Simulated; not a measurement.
Reactions of H8OSSi3 (`O[SiH2]S[SiH2][SiH3]`).

Computed with an electronic-structure code on PBE0-D4/def2-TZVP structures; ΔE is electronic, products minus reactants. CCSD(T)/CBS is the MP2 limit (def2-TZVPP, def2-QZVPP) plus CCSD(T) − MP2 in def2-TZVPP, frozen cores. This one scheme is used for every species. Functionals use def2-TZVPP. Open shells (•) are unrestricted, without spin–orbit coupling. For Ge outer-core shells are correlated without core-valence functions, which leaves a few kJ/mol of doubt a bond. Scalar relativity is left out up to krypton. One conformer a species, not always the lowest.

```tsv
reaction	B2PLYP (kJ/mol)	r2SCAN-D4 (kJ/mol)	HF/CBS(def2) (kJ/mol)	CCSD/CBS(def2) (kJ/mol)
`O[SiH2]S[SiH2][SiH3]` → `[SiH3]`• + `O[SiH2]S[SiH2]`•	306	300	232	323
`O[SiH2]S[SiH2][SiH3]` + `[NH2][GeH3]` → `[SiH3][NH][GeH3]` + `O[SiH2]S[SiH3]`	-58	-46	-77	-57
`O[SiH2]S[SiH2][SiH3]` → `O[SiH2]S[SiH3]` + `[SiH2]`	228	261	206	231
`O[SiH2]S[SiH2][SiH3]` + `[OH][GeH2][OH]` → `O[SiH2][O][GeH2][OH]` + `[SiH3][SiH2]S`	-61	-50	-84	-59
`O[SiH2]S[SiH2][SiH3]` + CH₃OH → `CO[SiH2]S[SiH2]O` + SiH₄	-115	-108	-123	-110
`O[SiH2]S[SiH2][SiH3]` → `O[SiH](S)[SiH2][SiH3]`	60	57	68	61
`O[SiH2]S[SiH2][SiH3]` + H–F → `O[SiH2]S[SiH2]F` + SiH₄	-149	-138	-174	-139
`O[SiH2]S[SiH2][SiH3]` + `BNC` → `BN(C)[SiH3]` + `O[SiH2]S[SiH3]`	-36	-26	-50	-36
`O[SiH2]S[SiH2][SiH3]` → `O[SiH2][S]`• + `[SiH2][SiH3]`•	346	347	248	360
`O[SiH2]S[SiH2][SiH3]` + `OBF` → `O[SiH2]OBF` + `[SiH3][SiH2]S`	-39	-28	-62	-36
```

(1) Give the CCSD(T)/CBS values in the same order. (Estimate.)

Largest T1 diagnostic: 0.015, for `[SiH2][SiH3]`•.

## Answers

(1) Computed: 329, -54, 237, -55, -110, 61, -135, -34, 373, -31 kJ/mol.

Wall-clock times of runs on species here (2 to 14 atoms): PBE0-D4/def2-TZVPP single point (22 runs), 0.15 to 8 s each on 2 to 4 threads, plus one NVIDIA H100 GPU for one of the runs; PBE0-D4/def2-TZVP vibrational analysis (18 runs), 0.9 s to 3.8 min each on 2 to 4 threads. They ran on various AMD EPYC and Arm Neoverse processors (where recorded). Some hosts and some GPUs were shared with other jobs. The program was a development build.
